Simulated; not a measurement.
Relaxation of Ga(SbMe3)Me3 (C₆H₁₈GaSb) with RKS PBE-D4/def2-SVP.

```sh
$ dft run in.yaml --threads 4 --pin off --events-out ev --progress --plain --max-ram 6963MiB
```

```yaml
crystal:
  periodic: [false, false, false]
  atoms:
    - {symbol: Ga, position_ang: [0.006820, 0.002340, -1.985400]}
    - {symbol: Sb, position_ang: [-0.018240, -0.019200, 0.987510]}
    - {symbol: C, position_ang: [1.108730, 1.459250, 2.091740]}
    - {symbol: C, position_ang: [-1.837030, 0.233440, 2.131460]}
    - {symbol: C, position_ang: [0.699810, -1.704920, 2.137020]}
    - {symbol: H, position_ang: [0.984640, 1.299680, 3.157110]}
    - {symbol: H, position_ang: [0.757690, 2.451520, 1.829680]}
    - {symbol: H, position_ang: [2.158610, 1.378380, 1.832470]}
    - {symbol: H, position_ang: [-2.300950, 1.177470, 1.867590]}
    - {symbol: H, position_ang: [-2.523940, -0.573140, 1.899240]}
    - {symbol: H, position_ang: [-1.610920, 0.223430, 3.192150]}
    - {symbol: H, position_ang: [0.112750, -2.583320, 1.892840]}
    - {symbol: H, position_ang: [1.737940, -1.894870, 1.887750]}
    - {symbol: H, position_ang: [0.613750, -1.494480, 3.197110]}
    - {symbol: C, position_ang: [2.039860, 0.011580, -2.138260]}
    - {symbol: H, position_ang: [2.378210, -0.050210, -3.177930]}
    - {symbol: H, position_ang: [2.485180, -0.838360, -1.608910]}
    - {symbol: H, position_ang: [2.472780, 0.926310, -1.718100]}
    - {symbol: C, position_ang: [-1.012370, 1.759510, -2.153950]}
    - {symbol: H, position_ang: [-1.105650, 2.086160, -3.195180]}
    - {symbol: H, position_ang: [-0.509650, 2.568650, -1.612010]}
    - {symbol: H, position_ang: [-2.029740, 1.677470, -1.755360]}
    - {symbol: C, position_ang: [-1.000820, -1.760480, -2.165180]}
    - {symbol: H, position_ang: [-1.969540, -1.718900, -1.654020]}
    - {symbol: H, position_ang: [-0.434250, -2.592230, -1.731250]}
    - {symbol: H, position_ang: [-1.203670, -2.025070, -3.208140]}
basis:
  gaussian: {orbitals: def2-SVP}
hamiltonian: {xc: pbe, dispersion: d4}
scf: {lower_state_search: "off"}
output: {orbitals: {seedname: orbitals}}
relax: {f_tol: 0.03, max_steps: 70}
```

It took 17 s on 4 threads of Arm Neoverse V2 on a shared host.

Positions (Å) and forces (eV/Å) at steps 1, 2, 3, 4, 5 of 5:

```xyz
26
step=1 energy=-65402.9198 eV
Ga    0.007    0.002   -1.985   -0.006   -0.013    0.051
Sb   -0.018   -0.019    0.988    0.003    0.019   -0.161
C     1.109    1.459    2.092   -0.216   -0.277   -0.352
C    -1.837    0.233    2.131    0.345   -0.059   -0.367
C     0.700   -1.705    2.137   -0.140    0.318   -0.375
H     0.985    1.300    3.157   -0.119   -0.152    0.754
H     0.758    2.452    1.830   -0.240    0.708   -0.194
H     2.159    1.378    1.832    0.755   -0.045   -0.195
H    -2.301    1.177    1.868   -0.342    0.671   -0.198
H    -2.524   -0.573    1.899   -0.501   -0.566   -0.172
H    -1.611    0.223    3.192    0.212   -0.014    0.742
H     0.113   -2.583    1.893   -0.409   -0.641   -0.184
H     1.738   -1.895    1.888    0.743   -0.150   -0.187
H     0.614   -1.494    3.197   -0.082    0.204    0.754
C     2.040    0.012   -2.138   -0.727    0.015    0.158
H     2.378   -0.050   -3.178    0.040   -0.039   -0.530
H     2.485   -0.838   -1.609    0.135   -0.398    0.219
H     2.473    0.926   -1.718    0.119    0.420    0.185
C    -1.012    1.760   -2.154    0.343   -0.631    0.156
H    -1.106    2.086   -3.195    0.025    0.056   -0.524
H    -0.510    2.569   -1.612    0.274    0.313    0.224
H    -2.030    1.677   -1.755   -0.427   -0.108    0.176
C    -1.001   -1.760   -2.165    0.368    0.617    0.162
H    -1.970   -1.719   -1.654   -0.409    0.082    0.207
H    -0.434   -2.592   -1.731    0.296   -0.312    0.186
H    -1.204   -2.025   -3.208   -0.042   -0.017   -0.534
26
step=2 energy=-65403.0610 eV
Ga    0.002   -0.005   -1.859   -0.002   -0.004    0.031
Sb   -0.012   -0.008    0.986   -0.011   -0.026   -0.182
C     1.153    1.518    2.034   -0.212   -0.268    0.030
C    -1.900    0.244    2.064    0.349   -0.040    0.024
C     0.728   -1.760    2.069   -0.132    0.326    0.020
H     1.027    1.351    3.115    0.036    0.049    0.235
H     0.791    2.523    1.768   -0.112    0.144   -0.083
H     2.217    1.437    1.766    0.167   -0.073   -0.089
H    -2.369    1.203    1.794   -0.024    0.181   -0.087
H    -2.594   -0.575    1.823   -0.062   -0.172   -0.085
H    -1.670    0.232    3.141   -0.061    0.012    0.237
H     0.129   -2.649    1.818   -0.148   -0.107   -0.089
H     1.781   -1.953    1.814    0.183    0.027   -0.085
H     0.639   -1.544    3.145    0.026   -0.055    0.241
C     2.008    0.007   -2.061   -0.211   -0.035   -0.040
H     2.279   -0.029   -3.136    0.024    0.001   -0.045
H     2.474   -0.871   -1.573    0.046   -0.056    0.015
H     2.455    0.925   -1.636    0.059    0.086    0.029
C    -1.000    1.730   -2.078    0.125   -0.176   -0.040
H    -1.072    1.992   -3.153   -0.012    0.020   -0.051
H    -0.484    2.567   -1.569    0.032    0.075    0.022
H    -2.031    1.660   -1.682   -0.105    0.008    0.026
C    -0.990   -1.742   -2.102    0.085    0.199   -0.039
H    -1.991   -1.709   -1.629   -0.075   -0.012    0.014
H    -0.428   -2.595   -1.676    0.042   -0.092    0.024
H    -1.142   -1.949   -3.182   -0.005   -0.012   -0.032
26
step=3 energy=-65403.0776 eV
Ga    0.001   -0.006   -1.836    0.000   -0.002   -0.115
Sb   -0.012   -0.008    1.004   -0.002   -0.001    0.517
C     1.144    1.509    2.071    0.012    0.004   -0.087
C    -1.887    0.244    2.100   -0.011   -0.003   -0.083
C     0.724   -1.747    2.105    0.000   -0.010   -0.081
H     1.063    1.397    3.173   -0.037   -0.048   -0.153
H     0.767    2.506    1.764    0.060   -0.024    0.047
H     2.203    1.412    1.757   -0.043    0.055    0.051
H    -2.340    1.205    1.783   -0.022   -0.063    0.051
H    -2.563   -0.586    1.813   -0.007    0.070    0.052
H    -1.730    0.243    3.200    0.056   -0.010   -0.163
H     0.112   -2.623    1.806    0.069    0.013    0.052
H     1.777   -1.923    1.803   -0.055   -0.037    0.049
H     0.664   -1.600    3.204   -0.022    0.051   -0.164
C     1.995    0.006   -2.074    0.000   -0.036   -0.019
H     2.240   -0.017   -3.161   -0.012    0.008    0.100
H     2.474   -0.884   -1.609    0.002    0.065   -0.044
H     2.456    0.921   -1.647    0.022   -0.037   -0.030
C    -0.995    1.719   -2.092    0.027    0.011   -0.017
H    -1.066    1.950   -3.179   -0.004   -0.016    0.096
H    -0.474    2.573   -1.607   -0.053   -0.024   -0.043
H    -2.029    1.661   -1.693    0.023    0.037   -0.029
C    -0.985   -1.732   -2.117   -0.023    0.017   -0.023
H    -2.000   -1.706   -1.665    0.050   -0.034   -0.044
H    -0.430   -2.596   -1.694   -0.043    0.003   -0.033
H    -1.112   -1.917   -3.208    0.013    0.011    0.112
26
step=4 energy=-65403.0738 eV rejected
Ga    0.002   -0.005   -1.814    0.013    0.024    0.110
Sb   -0.013   -0.010    1.075    0.004    0.009   -0.614
C     1.146    1.515    2.066    0.134    0.182    0.212
C    -1.894    0.243    2.097   -0.237    0.031    0.222
C     0.729   -1.754    2.101    0.100   -0.221    0.225
H     1.082    1.428    3.170   -0.006   -0.010   -0.069
H     0.771    2.509    1.751    0.014   -0.032    0.014
H     2.203    1.420    1.747   -0.029    0.006    0.015
H    -2.348    1.201    1.775    0.014   -0.031    0.014
H    -2.572   -0.584    1.806    0.019    0.027    0.013
H    -1.766    0.246    3.199    0.013   -0.002   -0.066
H     0.121   -2.630    1.801    0.019    0.026    0.013
H     1.778   -1.931    1.792   -0.037    0.006    0.014
H     0.684   -1.633    3.203   -0.006    0.011   -0.069
C     1.991    0.003   -2.066    0.062    0.002   -0.022
H     2.216    0.000   -3.156    0.000    0.001    0.032
H     2.482   -0.894   -1.632   -0.018    0.019   -0.010
H     2.473    0.907   -1.638   -0.019   -0.021   -0.010
C    -0.992    1.715   -2.086   -0.025    0.058   -0.022
H    -1.075    1.914   -3.178   -0.001   -0.002    0.035
H    -0.471    2.587   -1.637   -0.010   -0.031   -0.014
H    -2.025    1.680   -1.683    0.024   -0.005   -0.008
C    -0.982   -1.723   -2.110   -0.038   -0.064   -0.028
H    -2.008   -1.707   -1.687    0.024    0.003   -0.010
H    -0.445   -2.600   -1.691   -0.010    0.019   -0.008
H    -1.083   -1.896   -3.204   -0.002   -0.005    0.029
26
step=5 energy=-65403.0915 eV
Ga    0.002   -0.005   -1.834    0.001    0.002   -0.029
Sb   -0.013   -0.009    1.025    0.000   -0.001   -0.008
C     1.144    1.510    2.069    0.000    0.001    0.017
C    -1.889    0.243    2.100   -0.003   -0.001    0.019
C     0.726   -1.749    2.104    0.001   -0.003    0.019
H     1.053    1.385    3.165   -0.006   -0.009   -0.011
H     0.772    2.511    1.776   -0.002    0.004    0.001
H     2.206    1.423    1.769    0.003    0.000    0.001
H    -2.351    1.202    1.797   -0.001    0.004    0.002
H    -2.574   -0.584    1.829   -0.001   -0.002    0.002
H    -1.715    0.240    3.193    0.011   -0.001   -0.013
H     0.121   -2.632    1.821   -0.002   -0.002    0.002
H     1.779   -1.932    1.817    0.004    0.000    0.001
H     0.660   -1.586    3.198   -0.004    0.010   -0.013
C     1.996    0.005   -2.078   -0.023   -0.010    0.008
H     2.235   -0.010   -3.163   -0.004    0.003    0.008
H     2.479   -0.886   -1.626    0.007    0.005   -0.008
H     2.466    0.914   -1.650    0.011    0.000   -0.004
C    -0.994    1.719   -2.096    0.019   -0.015    0.008
H    -1.073    1.939   -3.183   -0.001   -0.005    0.008
H    -0.474    2.580   -1.627   -0.008    0.003   -0.008
H    -2.027    1.672   -1.695   -0.006    0.009   -0.004
C    -0.984   -1.730   -2.120    0.005    0.023    0.006
H    -2.003   -1.708   -1.681    0.000   -0.009   -0.008
H    -0.439   -2.599   -1.698   -0.005   -0.010   -0.005
H    -1.102   -1.913   -3.210    0.004    0.002    0.009
```

In the def2 sets Sb takes a core potential; there is no spin–orbit coupling.
